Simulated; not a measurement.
Al(NCO)3 (AlC3N3O3). The state is a singlet with charge 0. Geometry relaxed at PBE0-D4/def2-SVP.

```xyz
10

Al    0.001    0.002   -0.001
N     1.295   -0.854    0.818
C     2.182   -1.441    1.378
O     3.041   -2.011    1.922
N    -1.509    0.319    0.836
C    -2.541    0.531    1.415
O    -3.541    0.738    1.976
N     0.215    0.541   -1.658
C     0.359    0.909   -2.793
O     0.498    1.266   -3.893
```

Question: Estimate the harmonic wavenumbers at RKS PBE0-D4/def2-SVP (unscaled). Is this a minimum?

Answer: 38, 39, 55, 97, 116, 116, 239, 239, 296, 403, 636, 640, 640, 650, 650, 653, 689, 690, 1531, 1544, 1544, 2450, 2450, 2500 cm⁻¹. Yes, no mode is imaginary beyond noise. Zero-point energy 113.1 kJ/mol. Hardware: 4 threads of AMD EPYC 7R43 on a shared host. Wall time 1.9 min.
